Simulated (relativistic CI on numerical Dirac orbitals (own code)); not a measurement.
Sensitivity of the levels of Rg73+ to α and to the nuclear radius

Calculated at this level of theory: Dirac-Coulomb-Breit CI, KLI orbitals optimised for each configuration, derivatives by finite differences, unscaled Slater integrals, QED left out (own radial code, finite nucleus).

Configuration list (outside the closed core [Ar] 3d10): 4s2.4p6.4d2, 4s2.4p6.4d.4f, 4s2.4p5.4d3, 4s.4p6.4d2.4f, 4s2.4p6.4f.5s, 4s2.4p6.4f2, 4s.4p6.4f3, 4p6.4d4, 4p5.4d5. Double excitations out of closed p, d and f shells are left out; levels of such configurations are missing from the list, as are those of other unlisted configurations, and high levels can miss mixing partners.

With x = (α/α₀)² − 1 an excitation energy changes as ω = ω₀ + qx; K = 2q/ω₀ is the relative enhancement. Terms are leading LS components, so labels can repeat. The field-shift factor is F = δν/δ⟨r²⟩ for the transition from the lowest level.

Lowest level 4s2.4p6.4d2 3F_2.

```tsv
Level	ω₀ (cm⁻¹)	q (cm⁻¹)	F (GHz/fm²)
4s2.4p6.4d2 3P_0	131936	11630	6.37
4s2.4p6.4d2 3F_3	1226442	1.312e+06	348
4s2.4p6.4d2 3P_2	1283309	1.313e+06	352
4s2.4p6.4d2 3P_1	1307845	1.318e+06	354
4s2.4p6.4d2 1G_4	1309457	1.312e+06	353
4s2.4p5.4d3 3D°_2	2464545	258200	389
4s2.4p6.4d2 3F_4	2498663	2.625e+06	699
4s2.4p5.4d3 3P°_1	2511863	273400	402
4s2.4p5.4d3 3P°_0	2516273	257800	403
4s2.4p5.4d3 3F°_3	2532783	255800	386
4s2.4p6.4d2 1D_2	2545787	2.63e+06	703
4s2.4p6.4d2 1S_0	2670908	2.631e+06	704
4s2.4p5.4d3 5F°_3	3622852	1.563e+06	729
```

At this charge energies of transitions that change n are usually good to better than 1 %, and those within a shell (Δn = 0) to a few per cent.

Problem. Which transition from the lowest level has the largest |K|?

Solution. 4s2.4p6.4d2 3F_3 at 1226442 cm⁻¹, K = 2.14.
